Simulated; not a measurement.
Task: Charge is removed step by step from the 5s1/2 level of neutral thulium, starting from [Xe] 4f13 6s2. Code: a radial shooting solver on a logarithmic mesh with Libxc functionals. Model: Dirac Kohn-Sham, BLYP, spin-unpolarised, spherical densities, finite nucleus; open shells are shared between the two j in proportion to 2j + 1; Fermi nuclear charge, rms radius 5.2256 fm. At the starting occupation the eigenvalue is -53.044 eV. Estimate the energy to remove one whole electron from this level, the eigenvalue at the end, and how far E(n) bends from a straight line.

Result: Delta-SCF 59.184 eV; final eigenvalue -65.682 eV; the deviation from the straight line is -1.584 eV at 0.5 electron removed, the largest on the grid computed. Slater's transition state (half an electron removed) gives 59.097 eV. Integrating minus the eigenvalue over the occupation (Janak's theorem) gives 59.184 eV. The mean slope of the eigenvalue, de/dn, is 12.6 eV per electron.

Cost: 11 timed runs behind this needed 0.18 to 0.39 s of wall time each (median 0.19 s), on one thread (processor not recorded).
